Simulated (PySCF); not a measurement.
CH5Ge2N. Atoms are numbered in the order given.

```xyz
9

C     -1.5804    -0.4897     0.0000
N     -1.5456     0.7875     0.0000
Ge     0.3339     1.2111     0.0000
Ge     0.2902    -1.2563     0.0000
H     -2.5477    -1.0297     0.0000
H      0.7257     2.0149    -1.2602
H      0.7257     2.0149     1.2602
H      0.7136    -2.0642    -1.2525
H      0.7136    -2.0642     1.2525
```

Coordinates come from a B3LYP-D3(BJ)/def2-SVP optimisation. The structure was generated by enumeration, and PubChem lists no compound with its InChIKey, so it may never have been made.

These are ωB97X/def2-TZVP (PySCF) values and carry that method's errors.

Atomic charges (e):

```
atom  Mulliken    IAO  meta-Löwdin  Löwdin
----  --------  -----  -----------  ------
C1       -0.14  -0.17        -0.13   -0.41
N2       -0.32  -0.47        -0.42   -0.09
Ge3       0.23   0.52         0.42    0.32
Ge4       0.06   0.32         0.23    0.30
H5        0.13   0.14         0.11    0.11
H6        0.01  -0.09        -0.06   -0.06
H7        0.01  -0.09        -0.06   -0.06
H8        0.02  -0.08        -0.05   -0.06
H9        0.02  -0.08        -0.05   -0.06
```
